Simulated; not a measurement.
Reaction (redistribution): `F[SiH]([SiH3])[CH2][AlH2]` + `CC[SiH2]F` → `CC[SiH](F)[SiH3]` + `F[SiH2][CH2][AlH2]`

Calculated with an electronic-structure code (gas phase, PBE0-D4/def2-TZVP geometries, no zero-point term in ΔE). CCSD(T)/CBS adds triple-zeta CCSD(T) − MP2 to the extrapolated MP2 energy (def2 sets, frozen cores). This one scheme is used for every species. Functionals use def2-TZVPP. B3LYP here is the variant with VWN-RPA as its local correlation; programs differ in this. Each species was taken in one conformer, which may not be the lowest.

CCSD(T)/CBS gives +0.06 eV.

Question: Another level gave +0.10 eV. Which?
A. r2SCAN/def2-TZVPP
B. B3LYP/def2-TZVPP
C. HF/def2-TZVPP
D. B3LYP-D4/def2-TZVPP

Answer: A. r2SCAN 0.10, B3LYP -0.03, HF/def2-TZVPP -0.15, B3LYP-D4 0.04 eV.

Largest T1 diagnostic among the species: 0.012.

The D4 term adds +0.07 eV with B3LYP and +0.03 eV with PBE0; it sums over pairs of atoms, weighted by their polarisabilities, and B3LYP, whose exchange is more repulsive, gets the larger term. In def2-TZVPP, CCSD(T) changes the Hartree–Fock value by +0.20 eV (the triples alone add +0.03 eV) and MP2 changes it by +0.20 eV.

CCSD(T)/CBS has its own doubt, a few kJ/mol and more with outer-core shells, so smaller differences from it don't rank the levels.

Wall-clock times of runs on species here (10 to 14 atoms): PBE0-D4/def2-TZVPP single point (4 runs), 3 to 6 s each on 2 to 4 threads; CCSD(T)/def2-TZVPP single point (4 runs), 7.5 s to 8 min each on 2 to 4 threads, plus one NVIDIA H100 GPU for one of the runs. They ran on various AMD EPYC, Arm Neoverse and Intel Xeon processors. The hosts and some GPUs were shared, and the program was a development build.
